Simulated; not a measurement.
Calculated with an electronic-structure code (gas phase, PBE0-D4/def2-TZVP geometries, no zero-point term in ΔE). CCSD(T)/CBS is the MP2 limit (def2-TZVPP, def2-QZVPP) plus CCSD(T) − MP2 in def2-TZVPP, frozen cores. This one scheme is used for every species. For Ga outer-core shells are correlated without core-valence functions, which leaves a few kJ/mol of doubt a bond. Scalar relativity is left out up to krypton. Each species was taken in one conformer, which may not be the lowest.

`[AlH2][O][GaH][CH]=S` + SiH₄ → `[AlH2][O][GaH][SiH3]` + `C=S`  (formal exchange of groups at a Ga–C bond)

```
               species  CCSD(T)/def2-SVP energy (Eh)
`[AlH2][O][GaH][CH]=S`                   -2678.02668
                  SiH₄                    -291.30187
`[AlH2][O][GaH][SiH3]`                   -2532.66521
                 `C=S`                    -436.66888
```

Question: Work out ΔE.

Answer: ΔE = (-2532.66521) + (-436.66888) − (-2678.02668) − (-291.30187) = -0.00554 Eh = -14.5 kJ/mol. CCSD(T)/CBS gives -16.5 kJ/mol.

Largest T1 diagnostic among the species: 0.016.

From BLYP to BHLYP (50 % exact exchange), in def2-TZVPP and without D4, ΔE moves by +3.5 kJ/mol. Leaving LDA and LC-ωPBE aside and taking each functional with its dispersion term where it has one, the values, not all of them listed here, spread over 11.6 kJ/mol, from PBE-D4 to B2PLYP.

Wall-clock times of runs on species here (4 to 10 atoms): PBE-D4/def2-TZVPP single point (4 runs), 0.6 to 3.1 s each; PBE0-D4/def2-TZVP vibrational analysis (4 runs), 9 s to 2.8 min each. They ran on 2 to 4 threads of Arm Neoverse V1 or Intel Xeon Platinum 8488C (where recorded). Some hosts were shared, so the times are rough. The program was a development build.
